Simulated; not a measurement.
Po, configuration [Hg] 6p4 (the NIST ground configuration). Method: Dirac Kohn-Sham, LDA (Slater exchange, Perdew-Wang correlation), spin-unpolarised, spherical densities, finite nucleus; open shells are shared between the two j in proportion to 2j + 1; Fermi nuclear charge, rms radius 5.5628 fm; computed with a radial shooting solver on a logarithmic mesh with Libxc functionals.

Unscreened Slater integrals over Kohn-Sham orbitals (eV). Large and small components are both included. Empty in this configuration: 7s1/2.

integral,value
"F0(6p3/2,6p3/2)",8.3672
"F2(6p3/2,6p3/2)",4.4275
"F0(6p3/2,6p1/2)",8.9547
"G2(6p3/2,6p1/2)",4.5628
"F0(6p3/2,6s1/2)",9.6318
"G1(6p3/2,6s1/2)",5.3677
"F0(6p3/2,5d5/2)",10.560
"F2(6p3/2,5d5/2)",3.0035
"G1(6p3/2,5d5/2)",1.0257
"G3(6p3/2,5d5/2)",0.88819
"F0(6p3/2,7s1/2)",4.4949
"G1(6p3/2,7s1/2)",0.61284
"F0(6p1/2,6p1/2)",9.7166
"F0(6p1/2,6s1/2)",10.640
"G1(6p1/2,6s1/2)",6.9625
"F0(6p1/2,5d5/2)",12.025
"G3(6p1/2,5d5/2)",1.4675
"F0(6p1/2,7s1/2)",4.5625
"G1(6p1/2,7s1/2)",0.34879
"F0(6s1/2,6s1/2)",11.938
"F0(6s1/2,5d5/2)",14.188
"G2(6s1/2,5d5/2)",2.9187
"F0(6s1/2,7s1/2)",4.6371
"G0(6s1/2,7s1/2)",0.15696
"F0(5d5/2,5d5/2)",20.561
"F2(5d5/2,5d5/2)",10.767
"F4(5d5/2,5d5/2)",7.2143
"F0(5d5/2,7s1/2)",4.7695
"G2(5d5/2,7s1/2)",0.13979
"F0(7s1/2,7s1/2)",3.5785

The run behind this took 0.15 s on one thread (processor not recorded).
